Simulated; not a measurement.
Ionisation ladder of rhenium, from Re XLV to Re LXVI. Each ion is in the ground configuration listed by NIST, and IE = E(next ion) - E(this ion). Calculated with a radial shooting solver on a logarithmic mesh with Libxc functionals: non-relativistic Kohn-Sham, LDA (Slater exchange, Perdew-Wang correlation), spin-unpolarised, spherical densities, point nucleus; relativity is left out, which matters for an element this heavy.

| species | configuration | E (hartree) | IE, Delta-SCF (eV) | -e(HOMO) (eV) | HOMO | <r> HOMO (bohr) | IE, NIST (eV) | kind | error (eV) |
|---|---|---|---|---|---|---|---|---|---|
| Re XLV | [Ar] 3d10 4s2 4p1 | -14478.0617 | 2171.1 | 2143.2 | 4p | 0.409 | 2302 | theory | -130.9 |
| Re XLVI | [Ar] 3d10 4s2 | -14398.2769 | 2310.7 | 2283.5 | 4s | 0.411 | 2450 | theory | -139.3 |
| Re XLVII | [Ar] 3d10 4s1 | -14313.3589 | 2363.9 | 2337.8 | 4s | 0.409 | 2514.5 | semi-emp. | -150.6 |
| Re XLVIII | [Ar] 3d10 | -14226.4858 | 4231.7 | 4166.9 | 3d | 0.175 | 4214 | exp. | +17.7 |
| Re XLIX | [Ar] 3d9 | -14070.9755 | 4362.2 | 4296.7 | 3d | 0.174 | 4335 | theory | +27.2 |
| Re L | [Ar] 3d8 | -13910.6692 | 4494.1 | 4427.9 | 3d | 0.173 | 4468 | theory | +26.1 |
| Re LI | [Ar] 3d7 | -13745.5142 | 4627.4 | 4560.5 | 3d | 0.171 | 4609 | theory | +18.4 |
| Re LII | [Ar] 3d6 | -13575.4589 | 4762.2 | 4694.6 | 3d | 0.170 | 4745 | theory | +17.2 |
| Re LIII | [Ar] 3d5 | -13400.4520 | 4898.3 | 4830.0 | 3d | 0.169 | 4877 | theory | +21.3 |
| Re LIV | [Ar] 3d4 | -13220.4434 | 5035.7 | 4966.8 | 3d | 0.168 | 5099 | theory | -63.3 |
| Re LV | [Ar] 3d3 | -13035.3838 | 5174.5 | 5104.9 | 3d | 0.167 | 5236 | theory | -61.5 |
| Re LVI | [Ar] 3d2 | -12845.2252 | 5314.5 | 5244.3 | 3d | 0.165 | 5388 | theory | -73.5 |
| Re LVII | [Ar] 3d1 | -12649.9209 | 5455.7 | 5384.9 | 3d | 0.164 | 5528 | theory | -72.3 |
| Re LVIII | [Ar] | -12449.4261 | 5832.7 | 5771.5 | 3p | 0.190 | 5919 | theory | -86.3 |
| Re LIX | [Ne] 3s2 3p5 | -12235.0770 | 5955.5 | 5894.1 | 3p | 0.189 | 6042 | theory | -86.5 |
| Re LX | [Ne] 3s2 3p4 | -12016.2150 | 6078.8 | 6017.1 | 3p | 0.188 | 6176 | theory | -97.2 |
| Re LXI | [Ne] 3s2 3p3 | -11792.8238 | 6202.4 | 6140.5 | 3p | 0.187 | 6300 | theory | -97.6 |
| Re LXII | [Ne] 3s2 3p2 | -11564.8914 | 6326.1 | 6264.2 | 3p | 0.186 | 6810 | theory | -483.9 |
| Re LXIII | [Ne] 3s2 3p1 | -11332.4132 | 6449.5 | 6387.9 | 3p | 0.185 | 6952 | theory | -502.5 |
| Re LXIV | [Ne] 3s2 | -11095.3971 | 6699.1 | 6642.3 | 3s | 0.196 | 7230 | theory | -530.9 |
| Re LXV | [Ne] 3s1 | -10849.2081 | 6808.6 | 6755.4 | 3s | 0.195 | 7366 | theory | -557.4 |
| Re LXVI | [Ne] | -10598.9979 | 15910.4 | 15745.1 | 2p | 0.0708 | 16080 | theory | -169.6 |

Reference values: NIST Atomic Spectra Database (exp. = measured, semi-emp. = semi-empirical, theory = theoretical value adopted there). The ionisation energy per charge of the ion left behind rises most, in proportion, at Re LXVI ([Ne]), from 104.75 to 241.07 eV. Relativity is left out here, which matters for elements this heavy. Spin polarisation and multiplet splitting are left out, so open shells lie too high by an amount that depends on their filling.

Beside tabulated values, note that spin-unpolarised runs miss the spin-polarisation part of the exchange energy of open shells.

Timing: 23 timed runs behind this took 0.03 to 0.06 s of wall time each (median 0.04 s), on one thread (processor not recorded).
